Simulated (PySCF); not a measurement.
## Deuteron quadrupole couplings in butyl vinyl ether

Species: butyl vinyl ether, C6H12O.
Structure used (PBE0-D3(BJ)/def2-SVP), in Å, numbered top down from 1:
```
atom  x, y, z in Å
C1     3.5001    0.2347   -0.0156
C2     2.8651   -0.7545    0.6242
O3     1.5442   -0.9457    0.7484
C4     0.6872   -0.0061    0.1453
C5    -0.7439   -0.4098    0.4155
C6    -1.7529    0.5445   -0.2065
C7    -3.1953    0.1550    0.0733
H8     2.9859    1.0415   -0.5396
H9     4.5904    0.2420   -0.0182
H10    3.4139   -1.5494    1.1391
H11    0.8847    0.0355   -0.9436
H12    0.8939    1.0038    0.5497
H13   -0.8993   -1.4318    0.0297
H14   -0.8953   -0.4655    1.5069
H15   -1.5673    1.5675    0.1666
H16   -1.5876    0.5901   -1.2977
H17   -3.9023    0.8586   -0.3914
H18   -3.4199   -0.8504   -0.3175
H19   -3.4018    0.1402    1.1555
```

Level: PBE0/pcSseg-1 (PySCF, non-relativistic); Q(2H) = 0.00286 b; rigid geometry, the same for H and D, with no vibrational averaging.

Task: Rank these positions by the coupling χzz of a deuteron there, largest first.
A. H17 (methyl hydrogen)
B. H13 (methylene hydrogen)
C. H11 (methylene hydrogen)
D. H8 (vinylic hydrogen)

Result: D (212 kHz), A (197 kHz), B (190 kHz), C (180 kHz).

Task: What are Vzz, η and χzz (234.96 MHz × Q × Vzz) at all hydrogens?

Result: 
```csv
atom,bonded to,bond length (Å),Vzz (au),η,χzz (kHz)
H8,C1,1.091,0.3155,0.10,212
H9,C1,1.090,0.3156,0.10,212
H10,C2,1.095,0.2960,0.09,199
H11,C4,1.107,0.2676,0.07,180
H12,C4,1.107,0.2677,0.07,180
H13,C5,1.103,0.2827,0.03,190
H14,C5,1.103,0.2827,0.03,190
H15,C6,1.105,0.2818,0.03,189
H16,C6,1.105,0.2818,0.03,189
H17,C7,1.100,0.2932,0.02,197
H18,C7,1.102,0.2898,0.02,195
H19,C7,1.102,0.2898,0.02,195
```

Task: How does χzz go with the bond length over the 12 C–H bonds?

Result: A straight-line fit has a slope of -17.0 kHz for each 0.01 Å, with a correlation coefficient of -0.97, over lengths from 1.090 to 1.107 Å. The longer bonds have the smaller couplings here.

Task: A static deuteron (I = 1) shows a doublet split by (3/2)χ, (3/4)χ(1 + η) and (3/4)χ(1 − η) with the field along z, y and x of the gradient. What are these for H14?

Result: With |χ| = 190.0 kHz and η = 0.027: 285, 146 and 139 kHz, to first order and without motion.

Geometry: PBE0-D3(BJ)/def2-SVP, one conformer, isolated molecule. These gradients aren't converged with respect to the basis.

Run time: the PBE0/pcSseg-1 NMR shielding run behind this (19 atoms in its input) took 21 s of wall time on one thread (processor not recorded).
